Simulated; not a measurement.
Reactions of C$_{3}$H$_{7}$ClSn, SMILES `C[CH](C)[Sn][Cl]`.

Computed with an electronic-structure code on PBE0-D4/def2-TZVP structures; ΔE is electronic, products minus reactants. CCSD(T)/CBS adds triple-zeta CCSD(T) − MP2 to the extrapolated MP2 energy (def2 sets, frozen cores). This one scheme is used for every species. DFT in def2-TZVPP. def2 core potentials past Kr. For Br, Ge, Sn outer-core shells are correlated without core-valence functions, which leaves a few kJ/mol of doubt a bond. Scalar relativity is left out up to krypton. Each species was taken in one conformer, which may not be the lowest.

```tsv
reaction	CCSD(T)/CBS(def2) (kcal/mol)
`C[CH](C)[Sn][Cl]` + `CC` → `C[CH2][Sn][Cl]` + `CCC`	0.0
`C[CH](C)[Sn][Cl]` + `N=C(N)[SiH3]` → `C[SiH2]C(=N)N` + `C[CH2][Sn][Cl]`	-11.4
`C[CH](C)[Sn][Cl]` + `CO[SiH](C)F` → `CCO[SiH](C)F` + `C[CH2][Sn][Cl]`	-2.5
`C[CH](C)[Sn][Cl]` + `[CH3][GeH2][SH]` → `C[S][GeH2][CH3]` + `C[CH2][Sn][Cl]`	3.1
`C[CH](C)[Sn][Cl]` + `CNC` → `C[N](C)[Sn][Cl]` + `CCC`	?
`C[CH](C)[Sn][Cl]` + `O[Si]Br` → `CO[Si]Br` + `C[CH2][Sn][Cl]`	?
```

(1) Fill in the missing values. (Estimate.)

Largest T1 diagnostic: 0.017, for `C[N](C)[Sn][Cl]`.

## Answers

(1) Computed: `C[CH](C)[Sn][Cl]` + `CNC` → `C[N](C)[Sn][Cl]` + `CCC`: -23.1 kcal/mol; `C[CH](C)[Sn][Cl]` + `O[Si]Br` → `CO[Si]Br` + `C[CH2][Sn][Cl]`: +12.2 kcal/mol.

Wall-clock times of runs on species here (4 to 15 atoms): PBE0-D4/def2-TZVPP single point (14 runs), 0.65 to 9.6 s each on 2 to 8 threads, plus one NVIDIA H100 GPU for one of the runs; PBE0-D4/def2-TZVP vibrational analysis (12 runs), 20 s to 4.4 min each on 2 to 8 threads. They ran on various AMD EPYC and Arm Neoverse processors (where recorded). Some hosts and some GPUs were shared, and the program was a development build.
